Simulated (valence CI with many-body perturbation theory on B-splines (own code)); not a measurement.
## Cn IX: what each term of the Hamiltonian does

Calculated by configuration interaction combined with many-body perturbation theory (CI+MBPT): four valence electrons over a frozen Dirac-Fock core [Rn] 5f14, a basis of 9 s, 9 p, 10 d, 8 f, 5 g, 3 h, 1 i functions for each j, with the one-electron correlation potential Σ1 (screened to all orders), the two-electron term Σ2, the three-electron term Σ3, Breit, model QED; selected single and double excitations, second order for the rest, scaled by the run's own slope (own B-spline code, finite nucleus).

No measured spectrum was set against this ion. As an estimate, terms of the open shell hold to 2 to 4 % of their energy, and close levels can change places; different configurations can be misplaced against each other by 1,000 to 8,000 cm⁻¹. Core correlation moves these levels by up to 15000 cm⁻¹, and in measured spectra 5 to 20 % of such shifts remained as error; rates that hang on mixing are uncertain with them. The start configuration was taken from a lighter ion of the sequence.

Each rung adds one term. CI alone is the Dirac-Coulomb CI over the frozen core; QED comes last and gives the full result, which names the levels. Energies are above (6d3/2^4) J=0 on the same rung, in eV.

Levels are named by their leading jj configuration (3d3/2^4 stands for four electrons in 3d with j = 3/2), which in mixed levels can hold well under half, so a name can repeat and another be missing. Letters in brackets count levels of one name in rising energy.

```tsv
Level	CI alone	Σ1	Σ2	Σ3	Breit	QED	Full
(6d3/2^3 6d5/2) J=1	3.226	+0.3103	+0.0218	+0.0078	-0.0524	+0.0109	3.524
(6d3/2^3 6d5/2) J=2	4.649	+0.3653	+0.0284	+0.0025	-0.0610	+0.0128	4.997
(6d3/2^3 6d5/2) J=4	4.810	+0.3278	+0.0387	-0.0069	-0.0554	+0.0109	5.126
(6d3/2^3 6d5/2) J=3	5.180	+0.3623	+0.0280	-0.0052	-0.0597	+0.0123	5.518
(6d3/2^2 6d5/2^2) J=0 [a]	7.511	+0.6237	+0.1731	-0.0047	-0.1051	+0.0226	8.221
(6d3/2^2 6d5/2^2) J=2 [a]	7.764	+0.5912	+0.1178	+0.0080	-0.0979	+0.0223	8.406
(6d3/2^2 6d5/2^2) J=4 [a]	7.965	+0.6367	+0.0882	+0.0016	-0.1081	+0.0221	8.605
(6d3/2^2 6d5/2^2) J=3 [a]	8.158	+0.6249	+0.0684	-0.0048	-0.1044	+0.0220	8.765
(6d3/2^2 6d5/2^2) J=5	8.774	+0.6373	+0.0667	-0.0081	-0.1086	+0.0220	9.383
(6d3/2^2 6d5/2^2) J=1	8.737	+0.6448	+0.1688	+0.0071	-0.1051	+0.0266	9.479
(6d3/2^2 6d5/2^2) J=6	9.216	+0.6450	+0.0696	-0.0069	-0.1111	+0.0221	9.835
(6d3/2^2 6d5/2^2) J=2 [b]	9.493	+0.6359	+0.1363	+0.0004	-0.1044	+0.0268	10.188
(6d3/2^2 6d5/2^2) J=3 [b]	9.576	+0.6288	+0.0991	-0.0107	-0.1043	+0.0233	10.212
(6d3/2^2 6d5/2^2) J=4 [b]	9.652	+0.6511	+0.1204	-0.0215	-0.1093	+0.0230	10.315
(6d3/2^2 6d5/2^2) J=2 [c]	10.771	+0.6663	+0.2776	-0.0008	-0.1062	+0.0279	11.636
(6d3/2^2 6d5/2^2) J=4 [c]	11.416	+0.7379	+0.1016	-0.0121	-0.1200	+0.0264	12.150
(6d3/2^2 6d5/2^2) J=2 [d]	12.522	+0.6896	+0.1995	-0.0129	-0.1100	+0.0314	13.319
(6d3/2 6d5/2^3) J=3 [a]	12.415	+0.9339	+0.2414	-0.0075	-0.1570	+0.0349	13.461
(6d3/2 6d5/2^3) J=4 [a]	12.617	+0.8682	+0.2017	-0.0132	-0.1486	+0.0326	13.557
```

The middle columns are the shifts that each term adds.

**Question.** How does the ionisation energy move along the ladder, and which term matters most?

**Answer.** CI alone 117.58, + Σ1 119.45, + Σ2 120.44, + Σ3 120.43, + Breit 120.37, + QED 120.39 eV. The largest step is Σ1, 1.87 eV.

The calculation behind this took 5.7 min (wall time) on one thread of Intel Xeon at 2.3 GHz. The host was shared with other jobs.
